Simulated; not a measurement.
Species: Pd+. Configuration: [Kr] 4d8 5s1 (not the ground configuration). Calculated with a radial shooting solver on a logarithmic mesh with Libxc functionals: Dirac Kohn-Sham, PBE, spin-unpolarised, spherical densities, point nucleus; open shells fill j = l - 1/2 first.

X-ray form factor f0, the Fourier transform of the density (f0(0) = 45):

| sin(theta)/lambda (1/angstrom) | f0 (electrons) |
|---|---|
| 0.05 | 44.283 |
| 0.1 | 42.366 |
| 0.15 | 39.757 |
| 0.2 | 36.915 |
| 0.25 | 34.120 |
| 0.3 | 31.515 |
| 0.4 | 27.094 |
| 0.5 | 23.739 |
| 0.6 | 21.238 |
| 0.8 | 17.689 |
| 1 | 14.868 |
| 1.25 | 11.762 |
| 1.5 | 9.291 |
| 2 | 6.462 |

Cost: the calculation behind this took 0.14 s on one thread (processor not recorded).
